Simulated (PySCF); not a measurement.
Fill in the blanks.

Compound: SnHMe2(OSiMe3), C5H16OSiSn.
Bonds: Sn1–C3, Sn1–C7, Sn1–O11, O11–Si12, Si12–C13, Si12–C14, Si12–C15. Hydrogens: H2 on Sn1; H4, H5, H6 on C3; H8, H9, H10 on C7; H16, H17, H18 on C13; H19, H20, H21 on C14; H22, H23, H24 on C15.

```json
{"property": "point group", "level": "PBE0-D3(BJ)/def2-SVP", "value": "?"}
{"property": "rotational constants A, B, C", "level": "PBE0-D3(BJ)/def2-SVP", "value": "1.773, 0.556, 0.508 GHz"}
{"property": "dipole moment", "level": "CAM-B3LYP/def2-SVPD", "value": "?"}
{"property": "HOMO energy", "level": "CAM-B3LYP/def2-SVPD", "value": "-8.79 eV"}
{"property": "LUMO energy", "level": "CAM-B3LYP/def2-SVPD", "value": "0.77 eV"}
{"property": "lowest singlet excitation", "level": "TDDFT CAM-B3LYP/def2-SVPD", "value": "6.71 eV (185 nm, f = 0.019)"}
{"property": "strongest line among the 10 lowest singlet transitions", "level": "TDDFT CAM-B3LYP/def2-SVPD", "value": "S3 at 7.12 eV (174 nm, f = 0.133)"}
{"property": "lowest triplet excitation (Tamm–Dancoff)", "level": "TDA CAM-B3LYP/def2-SVPD", "value": "6.31 eV"}
{"property": "static isotropic polarisability", "level": "CAM-B3LYP/def2-SVPD", "value": "128.7 au"}
{"property": "13C chemical shifts (computed TMS as zero) by class", "level": "GIAO KT2/pcSseg-1 (def2-TZVP on Sn)", "value": "?"}
{"property": "1H chemical shifts (computed TMS as zero) by class", "level": "GIAO KT2/pcSseg-1 (def2-TZVP on Sn)", "value": "6.02 (H2), 0.40 (H4/H5/H6/H8/H9/H10), 0.04 (H16/H17/H18/H19/H20/H21/H22/H23/H24) ppm"}
{"property": "isotropic shieldings of nuclei other than C and H, by class", "level": "GIAO KT2/pcSseg-1 (def2-TZVP on Sn)", "value": "264 (O11), 342 (Si12) ppm"}
```

Electronic properties: PySCF, gas phase, density fitting. Isolated species at its PBE0-D3(BJ)/def2-SVP geometry (one conformer only). Atoms past krypton carry effective core potentials; spin–orbit coupling is left out. Atoms bound to Sn lack the heavy atom's spin–orbit term in their shielding, so their NMR values are less reliable. NMR classes are plain means over equivalent atoms (diastereotopic ones count apart unless rotation or inversion swaps them), as if these changed places fast; in this geometry the members of some classes differ.

Problem. What is the point group?

Solution. C1.

Problem. What is the dipole moment?

Solution. 1.82 D.

Problem. What are the 13C chemical shifts (computed TMS as zero) by class?

Solution. 2.6 (C13/C14/C15), -1.8 (C3/C7) ppm.

The principal polarisabilities are 117.9, 131.7 and 136.4 au; their mean is the isotropic value. The largest Löwdin shares of the HOMO are 0.35 on O11, 0.12 on C15, 0.11 on C13 and 0.10 on Si12. In atomic units the dipole is 0.72 e·bohr (1 au = 2.5417 D). The polarisability is 19.07 Å³ as a volume (1 au = 0.148185 Å³). The 10 singlets span 6.71 to 8.00 eV, and their oscillator strengths add up to 0.42.

Wall time of the runs with 24 atoms in the input: KT2/pcSseg-1 Sn:def2-TZVP NMR shielding, 91 s; TDDFT CAM-B3LYP/def2-SVPD, 3.1 min; PBE0-D3(BJ)/def2-SVP geometry optimisation, 4.9 min. They ran on one thread of Arm Neoverse V1. This isn't a like-for-like benchmark. The hosts were shared with other jobs.
